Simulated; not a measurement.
Results of a calculation; reference values are marked as such.
Sg+, configuration [Rn] 5f14 6d3 7s2. Level of theory: Dirac Kohn-Sham, relativistic LDA (MacDonald-Vosko exchange, VWN5 correlation), spin-unpolarised, spherical densities, finite nucleus; open shells fill j = l - 1/2 first; Fermi nuclear charge, rms radius 5.97 fm (estimated from 0.836 A^(1/3) + 0.57 fm) (a radial shooting solver on a logarithmic mesh with Libxc functionals).

Radial electron density D(r) = 4 pi r^2 rho(r):

r (bohr)  D(r) (e/bohr)
0.002642          126.3
0.003609          153.7
0.004931          174.1
0.006736          180.9
0.009203          171.9
0.01257           157.2
0.01718           157.7
0.02346           184.6
0.03231           211.0
0.04415           196.1
0.06031           174.3
0.08239           201.9
0.1126            201.6
0.1538            147.7
0.2101            158.9
0.287             136.5
0.3921            70.34
0.5357            62.97
0.7318            48.45
0.9997            26.89
1.377             12.98
1.881             5.383
2.57              2.318
3.51             0.8273
4.796            0.1465
6.552          0.008941
8.951         0.0001355

D(r) has 5 maxima, at r = 0.00652, 0.0339, 0.0967, 0.231, 0.527 bohr, and minima at 0.0148, 0.0598, 0.168, 0.468 bohr, inside which lie 2.18, 10.70, 30.32, 63.82 electrons.

Time and hardware: the run behind this took 0.23 s of wall time on one thread (processor not recorded).
